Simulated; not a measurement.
Trial structure: H2Li2, start arrangement: planar ring, atoms in the order Li-H-Li-H.

```xyz
4

Li     1.1086     0.0000     0.0000
H      0.0000     1.1086     0.0000
Li    -1.1086     0.0000     0.0000
H      0.0000    -1.1086     0.0000
```
Charge 0, spin multiplicity 1.

The numbers are results of CCSD(T)/def2-TZVP, restricted, no frozen orbitals, not measurements.

After 5 energy evaluations the energy has fallen by 6.39 kcal/mol and the network of the start is kept, and the end is planar, 4 bonds (2 H with 2 neighbours, 2 Li with 2 neighbours). The end point (D2h): minimum.

Final geometry:
```xyz
4

Li     1.1324     0.0000     0.0000
H      0.0000     1.3064     0.0000
Li    -1.1324     0.0000     0.0000
H      0.0000    -1.3064     0.0000
```

Bonds are judged by distance (1.2 times the sum of covalent radii, 1.32 for bridging hydrogen, 1.5 where pieces are held stiffly; atoms across a flat four-ring of two O, N, S or halogen bridges, and doubly bridged s-block atoms, are not joined).
